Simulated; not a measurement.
Molecule: CH7ClNSi2 (charge 0, doublet). It need not be the lowest isomer of its formula. 
Structure (B3LYP-D3(BJ)/def2-TZVP minimum search):
SMILES: [SiH2]N[Si@@H](Cl)C
```xyz
12

Si     0.5473     0.3433    -0.6078
C      1.3800    -1.3126    -0.6762
Cl     1.3355     1.3964     1.0085
N     -1.1607     0.1660    -0.4559
Si    -2.1026    -1.1154     0.2503
H      0.8274     1.1862    -1.7862
H      1.0005    -1.9032    -1.5120
H      2.4555    -1.1795    -0.8029
H      1.2175    -1.8743     0.2447
H     -1.6811     1.0231    -0.6019
H     -1.4392    -2.4050    -0.0805
H     -3.4650    -1.0634    -0.3514
```
Charge 0, spin multiplicity 2.

Dipole moments at this geometry, in debye (magnitudes).

| level | program | dipole (D) |
|---|---|---|
| SVWN5/def2-TZVPD | unnamed code | 1.64 |
| PBE/def2-TZVPD | unnamed code | 1.60 |
| revPBE/def2-TZVPD | unnamed code | 1.58 |
| r2SCAN/def2-TZVPD | unnamed code | 1.61 |
| B97M-V/def2-TZVPD | unnamed code | 1.41 |
| PBE0/def2-TZVPD | unnamed code | 1.65 |
| BHLYP/def2-TZVPD | unnamed code | 1.67 |
| r2SCANh/def2-TZVPD | unnamed code | 1.62 |
| r2SCAN0/def2-TZVPD | unnamed code | 1.65 |
| CAM-B3LYP/def2-TZVPD | unnamed code | 1.66 |
| LC-wPBE/def2-TZVPD | unnamed code | 1.72 |
| wB97X-V/def2-TZVPD | unnamed code | 1.70 |
| CCSD(T)/aug-cc-pV(D+d)Z | unnamed code | … |

Complete the blanks.


- CCSD(T)/aug-cc-pV(D+d)Z, dipole (D): 1.60
